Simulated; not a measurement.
**A basis-limit estimate, worked out**

An elementary step of C₅H₁₅OSi, doublet (C₄H₁₂Si (C[Si](C)(C)C) + CH₃O ([CH3][O]) → C₄H₁₁Si ([CH2][Si]([CH3])([CH3])[CH3]) + CH₄O ([CH3][OH]); bonds formed: H1–O7; bonds broken: H1–C2). “Start” is the structure reached by relaxing down from the saddle towards the reactants; PBE0-D4/def2-TZVP structures. The saddle:

H1  (1.559, -0.125, 0.211)
C2  (0.827, -1.060, -0.194)
Si3  (-0.885, -0.400, 0.178)
C4  (-1.133, 1.182, -0.792)
C5  (-1.002, -0.058, 2.014)
C6  (-2.169, -1.673, -0.330)
O7  (2.327, 0.833, 0.498)
C8  (2.906, 1.288, -0.679)
H9  (1.089, -1.185, -1.246)
H10  (1.168, -1.917, 0.389)
H11  (-0.386, 1.927, -0.504)
H12  (-1.044, 1.009, -1.868)
H13  (-2.123, 1.608, -0.604)
H14  (-0.232, 0.655, 2.318)
H15  (-1.977, 0.362, 2.277)
H16  (-0.864, -0.972, 2.597)
H17  (-3.177, -1.304, -0.120)
H18  (-2.035, -2.610, 0.216)
H19  (-2.108, -1.894, -1.398)
H20  (2.169, 1.643, -1.412)
H21  (3.561, 0.544, -1.151)
H22  (3.529, 2.147, -0.399)
(Å)

Program: an electronic-structure code. Basis: def2-TZVPP and def2-QZVPP. Cores are frozen in the correlated methods; orbitals are unrestricted.

Energies in eV:

| quantity | saddle | start |
| --- | --- | --- |
| Hartree–Fock, triple zeta (X = 3) | -15290.90011 | -15292.22726 |
| Hartree–Fock, quadruple zeta (X = 4) | -15291.49689 | -15292.82670 |
| MP2 correlation, X = 3 | -34.02443 | -33.17623 |
| MP2 correlation, X = 4 | -36.29406 | -35.43111 |
| CCSD(T) correlation, X = 3 | -37.87820 | -37.04476 |

Question: Work out the barrier at the basis limit: extrapolate Hartree–Fock as E(X) = E∞ + A exp(−7.88 √X) and the MP2 correlation as E(X) = E∞ + B X^−2.97 (the exponents that Neese and Valeev fitted for def2-TZVPP and QZVPP), then add CCSD(T) − MP2 in triple zeta.

Answer: Each step is linear, so take the differences first (saddle − start): Hartree–Fock 1.32715 (X = 3) and 1.32981 (X = 4); MP2 correlation -0.84820 and -0.86295; CCSD(T) correlation -0.83344.
Two points give E∞ = E(4) + w [E(4) − E(3)], with w = 1/(exp(7.88 (2 − √3)) − 1) = 0.1377 for Hartree–Fock and w = 1/((4/3)^2.97 − 1) = 0.7407 for the correlation.
Hartree–Fock: 1.32981 + 0.1377 × 0.00266 = 1.3302 eV.
MP2 correlation: -0.86295 + 0.7407 × (-0.01475) = -0.8739 eV.
CCSD(T) − MP2: -0.83344 − (-0.84820) = 0.0148 eV.
Sum: 1.3302 + (-0.8739) + 0.0148 = 0.4711 eV, or 10.86 kcal/mol. Plain CCSD(T) in triple zeta gives 0.4937 eV, so the larger basis shifts the result by -0.0226 eV.

No T1 diagnostic of these runs exceeds 0.016. ⟨S²⟩ of the unrestricted Hartree–Fock references: 0.76 to 0.79 (a pure state has 0.75).

Radical steps of this kind take place in plasma deposition and etching.

Labels in which every atom is bracketed show which atoms are joined, not bond orders.

For scale, one of the runs: CCSD(T)/def2-TZVPP, 438 basis functions, launched by `dft run in.yaml --threads 4 --pin off --events-out ev --progress --plain --max-ram 46080MiB --backend cuda --devices 0, --max-vram 37GiB`. The run took 2.4 min on 4 CPU threads of an AMD EPYC 7R13 and a share of one NVIDIA H100 (shared host), with 2.1 GiB of host memory at its peak.
